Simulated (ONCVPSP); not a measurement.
**Pseudopotential generation for Bk: ONCV, PBE, scalar-relativistic.**

berkelium, optimised norm-conserving Vanderbilt (ONCV), made with ONCVPSP 4.0.1 (PBE, scalar-relativistic). Core [Xe] 4f14 5d10, reference 5f9 6s2 6p6 7s1 (charge +1). Waves: 6s+7s: rc 2.60 bohr, ncon 4, nbas 7, qcut 3.9 1/bohr, 2 projectors; 6p: rc 2.05 bohr, ncon 4, nbas 9, qcut 5.4 1/bohr, 1 projector; d scattering state at 0.09 Ha: rc 2.20 bohr, ncon 4, nbas 7, qcut 5.1 1/bohr, 1 projector; 5f: rc 1.65 bohr, ncon 4, nbas 9, qcut 10 1/bohr, 1 projector. Local part: polynomial inside 1.65 bohr (lpopt 5, dvloc0 -1 Ha). Core correction: polynomial model core, fcfact 0.4.

In the d channel the program set the typed energies aside and used 0.050 Ha.

All-electron outer shells of the reference configuration (PBE, scalar-relativistic, ld1.x):

| shell | level (eV) | outermost node (bohr) | outermost maximum (bohr) |
| --- | --- | --- | --- |
| 6s | -61.02 | 0.70 | 1.21 |
| 6p | -30.29 | 0.80 | 1.47 |
| 5f | -10.09 | 0.39 | 0.89 |
| 7s | -9.25 | 1.59 | 3.16 |

Calculated quality:

```
Cutoffs needed             : 41 Ha and 46 Ha (the cutoffs (Ha) at which the residual kinetic energy of the hardest occupied pseudo-wave falls to 1 and 0.1 mHa per electron)
Ghost test                 : no bound ghost flagged; GHOST(+) flagged for s at 25.0 eV
Largest excitation error   : +95 meV (all-electron minus pseudo) for 5f9 6s2 6p6 7s0 7p1, out of 4 test configurations
rms error of d²Exc/dni dnj : 5.39 mHa without and 2.08 mHa with the model core
```

Generation and tests took about 3.9 s on one core of a shared server CPU.
